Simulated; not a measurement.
Values are calculated unless marked as measured or tabulated.
Ionisation ladder of tantalum, from Ta XLV to Ta LXVI. Each ion is in the ground configuration listed by NIST, and IE = E(next ion) - E(this ion). Code: a radial shooting solver on a logarithmic mesh with Libxc functionals. Model: scalar-relativistic Kohn-Sham, exchange-only LDA, spin-polarised, spherical densities, point nucleus; open shells are filled with parallel spins first (spin-orbit coupling, left out, can overturn this in heavy ions).

| species | configuration | E (hartree) | IE, Delta-SCF (eV) | -e(HOMO) (eV) | HOMO | <r> HOMO (bohr) | IE, NIST (eV) | kind | error (eV) |
|---|---|---|---|---|---|---|---|---|---|
| Ta XLV | [Ar] 3d10 4s1 | -14277.2535 | 2324.3 | 2299.5 | 4s up | 0.398 | 2315 | semi-emp. | +9.6 |
| Ta XLVI | [Ar] 3d10 | -14191.8366 | 3916.6 | 3856.9 | 3d | 0.180 | 3899 | exp. | +17.9 |
| Ta XLVII | [Ar] 3d9 | -14047.9024 | 4040.8 | 3980.5 | 3d down | 0.178 | 4014 | theory | +26.8 |
| Ta XLVIII | [Ar] 3d8 | -13899.4071 | 4165.9 | 4105.2 | 3d down | 0.177 | 4143 | theory | +22.9 |
| Ta XLIX | [Ar] 3d7 | -13746.3124 | 4292.0 | 4230.8 | 3d down | 0.176 | 4278 | theory | +14.0 |
| Ta L | [Ar] 3d6 | -13588.5854 | 4418.7 | 4357.3 | 3d down | 0.174 | 4410 | theory | +8.7 |
| Ta LI | [Ar] 3d5 | -13426.2005 | 4583.0 | 4519.3 | 3d up | 0.172 | 4537 | theory | +46.0 |
| Ta LII | [Ar] 3d4 | -13257.7778 | 4715.2 | 4651.0 | 3d up | 0.171 | 4745 | theory | -29.8 |
| Ta LIII | [Ar] 3d3 | -13084.4972 | 4848.4 | 4783.7 | 3d up | 0.170 | 4877 | theory | -28.6 |
| Ta LIV | [Ar] 3d2 | -12906.3218 | 4982.5 | 4917.4 | 3d up | 0.169 | 5024 | theory | -41.5 |
| Ta LV | [Ar] 3d1 | -12723.2198 | 5117.2 | 5051.8 | 3d up | 0.168 | 5159 | theory | -41.8 |
| Ta LVI | [Ar] | -12535.1675 | 5633.6 | 5577.1 | 3p | 0.188 | 5537 | theory | +96.6 |
| Ta LVII | [Ne] 3s2 3p5 | -12328.1357 | 5752.2 | 5696.1 | 3p down | 0.187 | 5655 | theory | +97.2 |
| Ta LVIII | [Ne] 3s2 3p4 | -12116.7453 | 5869.1 | 5813.9 | 3p down | 0.186 | 5785 | theory | +84.1 |
| Ta LIX | [Ne] 3s2 3p3 | -11901.0614 | 6022.4 | 5964.1 | 3p up | 0.185 | 5907 | theory | +115.4 |
| Ta LX | [Ne] 3s2 3p2 | -11679.7419 | 6143.9 | 6085.9 | 3p up | 0.184 | 6364 | theory | -220.1 |
| Ta LXI | [Ne] 3s2 3p1 | -11453.9573 | 6263.6 | 6206.6 | 3p up | 0.184 | 6502 | theory | -238.4 |
| Ta LXII | [Ne] 3s2 | -11223.7731 | 6784.1 | 6733.4 | 3s | 0.187 | 6769 | theory | +15.1 |
| Ta LXIII | [Ne] 3s1 | -10974.4628 | 6915.4 | 6864.1 | 3s up | 0.186 | 6900 | theory | +15.4 |
| Ta LXIV | [Ne] | -10720.3269 | 15523.7 | 15367.9 | 2p | 0.0692 | 15137 | theory | +386.7 |
| Ta LXV | [He] 2s2 2p5 | -10149.8416 | 15847.3 | 15692.7 | 2p down | 0.0688 | 15461 | theory | +386.3 |
| Ta LXVI | [He] 2s2 2p4 | -9567.4638 | 16164.6 | 16013.8 | 2p down | 0.0684 | 15820 | theory | +344.6 |

Reference values: NIST Atomic Spectra Database (exp. = measured, semi-emp. = semi-empirical, theory = theoretical value adopted there). Errors are taken from the NIST values before rounding. The ionisation energy per charge of the ion left behind rises most, in proportion, at Ta LXIV ([Ne]), from 109.77 to 242.56 eV. Open shells are spherical and high-spin; term and fine-structure splittings are not resolved. Spin-orbit splitting is averaged out at the scalar-relativistic level.

Timing: 23 timed runs behind this took 0.07 to 0.14 s of wall time each (median 0.11 s), on one thread (processor not recorded).
